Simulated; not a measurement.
Clusters of 5 atoms, element: gap (eV) at several levels, gas phase, relaxed structures. Clusters are the lowest isomers that short searches found in that spin, judged at the geometry's level. HOMO and LUMO are taken over both spins. Singlets are spin-restricted. The structures are stationary points that may keep the symmetry of their start. Remarks come from the PBE and PBE0 runs and from stability tests at other levels; not every state was tested.

| species | state | geometry | PBE-D4/def2-SVP | PBE-D4/def2-TZVP | r2SCAN-D4/def2-TZVP | PBE0-D4/def2-SVP | remarks |
| --- | --- | --- | --- | --- | --- | --- | --- |
| C5 | singlet | PBE-D4/def2-SVP | 2.13 | 2.28 | 2.76 | 4.36 | – |
| Se5⁺ | doublet | r2SCAN-D4/def2-SVP | 0.48 | 0.50 | 0.75 | 2.13 | – |
| S5⁺ | doublet | PBE-D4/def2-SVP | 0.59 | 0.60 | 0.92 | 2.42 | – |
| B5⁺ | singlet | B3LYP-D4/def2-SVP | 2.75 | 2.78 | 3.06 | 4.33 | – |
| B5 | doublet | PBE-D4/def2-SVP | 1.47 | 1.50 | 2.09 | 3.45 | spin-contaminated (⟨S²⟩ up to 0.98) |
| P5⁺ | singlet | B3LYP-D4/def2-SVP | 2.61 | 2.58 | 2.81 | 4.37 | – |
| As5⁺ | singlet | PBE-D4/def2-SVP | 2.36 | 2.33 | 2.54 | 3.93 | – |

(1) Estimate the column for PBE0-D4/def2-TZVP.

(1) C5 4.33; Se5⁺ 2.15; S5⁺ 2.46; B5⁺ 4.38; B5 3.49; P5⁺ 4.34; As5⁺ 3.91.

Cost: 79 timed runs behind this (inputs of 5 atoms) needed 0.2 s to 5.6 min of wall time each (median 3.2 s), on 4 threads of various AMD EPYC and Arm Neoverse processors. Among them: PBE-D4/def2-SVP single point (7 runs), 0.2 to 3.2 s each; r2SCAN-D4/def2-SVP relaxation, 5.6 min. Each time covers all that its run computed. The hosts were shared, so the times are rough. The program was a development build.
